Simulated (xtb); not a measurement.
Someone meant to run GFN2-xTB in xtb on ClGa, charge -1, doublet, geometry from GFN2-xTB (such geometries of metal compounds can be far from the true shape) (a state made from the parent by changing its charge; the spin is typed, not shown lowest), atoms displaced at random by about 0.06 Å a coordinate.

Input for xtb:
```
$ xtb mol.xyz --gfn 2 --chrg -1 --uhf 1 --opt --cycles 2 --json

# file mol.xyz
2

Ga    -0.08505996    -0.01507187    -0.90734933
Cl    -0.02701017     0.00917133     1.58353154
```

The log (banner, timings and long lists left out):

```
        18                          0.7632011              20.7678
      -------------------------------------------------------------
                  HL-Gap            0.0000000 Eh            0.0000 eV
             Fermi-level           -0.0358177 Eh           -0.9747 eV

     #   Z          covCN         q      C6AA      α(0)
     1  31 Ga       0.738    -0.421   354.614    48.165
     2  17 Cl       0.738    -0.579   118.370    16.642

 Mol. C6AA /au·bohr⁶  :        839.611404
 Mol. C8AA /au·bohr⁸  :      69913.161819
 Mol. α(0) /au        :         64.806942

Wiberg/Mayer (AO) data.
largest (>0.10) Wiberg bond orders for each atom

 ---------------------------------------------------------------------------
     #   Z sym  total        # sym  WBO       # sym  WBO       # sym  WBO
 ---------------------------------------------------------------------------
     1  31 Ga   0.782 --     2 Cl   0.782
     2  17 Cl   0.782 --     1 Ga   0.782
 ---------------------------------------------------------------------------

Topologies differ in total number of bonds
Writing topology from bond orders to xtbtopo.mol

molecular dipole:
                 x           y           z       tot (Debye)
 q only:        0.097       0.002      -0.999
   full:        0.099       0.003      -0.950       2.427
molecular quadrupole (traceless):
                xx          xy          yy          xz          yz          zz
 q only:        3.049      -0.002       3.066      -0.033      -0.072      -6.115
  q+dip:        3.990      -0.003       4.010      -0.108      -0.100      -8.000
   full:        4.185      -0.003       4.204      -0.121      -0.106      -8.389

optimized geometry written to: xtbopt.xyz

           -------------------------------------------------
          | TOTAL ENERGY               -5.912693162586 Eh   |
          | GRADIENT NORM               0.001056177817 Eh/α |
          | HOMO-LUMO GAP               0.000000000000 eV   |
           -------------------------------------------------

normal termination of xtb
```

Q: What went wrong, and how is it mended?

A: --cycles 2 stops the optimiser early. The run doesn't converge: `*** FAILED TO CONVERGE GEOMETRY OPTIMIZATION IN 2 ITERATIONS ***`. Mend: leave the default.
```diff
-$ xtb mol.xyz --gfn 2 --chrg -1 --uhf 1 --opt --cycles 2 --json
+$ xtb mol.xyz --gfn 2 --chrg -1 --uhf 1 --opt --json
```
The mended run converges to -5.91270 Eh.
